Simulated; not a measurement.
## One arrangement of a pair

The pair of CH2O (SMILES C=O, atoms 1–4) and SiH3F (SMILES [SiH3]F, atoms 5–9), both closed shells, in one local arrangement (a lower one may exist), relaxed at PBE0-D4/def2-TZVP:

```xyz
9
angstrom
C -0.1044 -0.2561 -2.0345
O 0.2160 0.6843 -1.3644
H -0.0967 -0.2059 -3.1407
H -0.4207 -1.2122 -1.5797
Si 0.0968 0.2431 1.6229
F -0.3842 -1.1150 0.9105
H 0.0264 -0.0140 3.0846
H -0.8267 1.3410 1.2655
H 1.4936 0.5346 1.2359
```

Basis: def2-TZVPPD, with def2-QZVPPD for the basis limit; cores frozen in the correlated methods. B3LYP uses VWN-RPA correlation. Extrapolation: Hartree–Fock as exp(−7.88 √X), correlation as X^−2.97. Interaction energies count from these two fragments, frozen as in the pair, with the counterpoise correction; negative means bound.

Task: What is the interaction energy by CCSD(T) at an estimated basis limit (MP2 extrapolated from triple and quadruple zeta, plus CCSD(T) − MP2 in triple zeta)? (An estimate is asked for; the value comes from the calculation.)

Result: By the calculation: -15.5 kJ/mol. Hartree–Fock alone gives -7.2 kJ/mol at the basis limit. It counts from the two fragments frozen as in the pair.

The same quantity by other methods in triple zeta, and each one's difference from that estimate:
```
   method  E_int (kJ/mol)  difference
   PBE-D4           -14.7         0.8
revPBE-D4           -13.1         2.4
  BLYP-D4           -13.9         1.6
r2SCAN-D4           -16.1        -0.6
   B97M-V           -15.9        -0.3
  PBE0-D4           -15.3         0.2
 B3LYP-D4           -15.5         0.0
 HSE06-D4           -15.1         0.4
  wB97X-V           -15.9        -0.4
  wB97M-V           -16.3        -0.8
   B2PLYP           -10.6         5.0
       HF            -7.1         8.4
      MP2           -13.2         2.3
     CCSD           -12.7         2.8
  CCSD(T)           -13.8         1.8
```
Differences are method less estimate.

Task: Which atoms make the shortest contact between the fragments?

Result: H4 and F6, 2.49 Å apart.

Basis-set superposition shift (counterpoise-corrected less uncorrected): CCSD(T) 2.5; MP2 2.4; HF 0.4; PBE0-D4 0.4; wB97M-V 0.4 kJ/mol.

The T1 diagnostic stays at or below 0.017.

For scale, one of the runs: CCSD(T)/def2-TZVPPD, 250 basis functions, launched by `dft run in.yaml --threads 4 --pin off --events-out ev --progress --plain --max-ram 9574MiB`. Time: 110 s of wall clock on 4 CPU threads of an Arm Neoverse V2; the host was shared. Peak host memory: 5.3 GiB.
